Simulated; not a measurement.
Values are calculated unless marked as measured or tabulated.
Polarisability of the curium ion Cm3+, [Rn] 5f7, at imaginary frequency. Code: a radial shooting solver on a logarithmic mesh with Libxc functionals. Model: scalar-relativistic Kohn-Sham, exchange-only LDA, spin-polarised, spherical densities, finite nucleus; open shells are filled with parallel spins first (spin-orbit coupling, left out, can overturn this in heavy ions); Fermi nuclear charge, rms radius 5.8153 fm. Response by self-consistent Sternheimer equations with the Hartree and adiabatic exchange-only LDA kernel, the relativistic mass of each level held fixed and spin-orbit coupling left out.

| w (hartree) | alpha1(iw) (bohr^3) |
|---|---|
| 0.00266 | 8.649 |
| 0.0143 | 8.645 |
| 0.0360 | 8.623 |
| 0.0697 | 8.553 |
| 0.118 | 8.389 |
| 0.186 | 8.081 |
| 0.280 | 7.596 |
| 0.413 | 6.934 |
| 0.605 | 6.080 |
| 0.892 | 4.989 |
| 1.35 | 3.686 |
| 2.12 | 2.353 |
| 3.59 | 1.238 |
| 6.94 | 0.4827 |
| 17.5 | 0.1102 |

Static values: alpha1 = 8.649 bohr^3 (1.282 angstrom^3; uncoupled 18.67). C6 = 62.54, triple-dipole C9 = 360.7 atomic units. One-pole (London) frequency 4 C6 / (3 alpha1^2) = 1.115 hartree, against 1.139 for minus the highest occupied eigenvalue.

Run time: the calculation behind this took 5.6 s of wall time on one thread (processor not recorded).
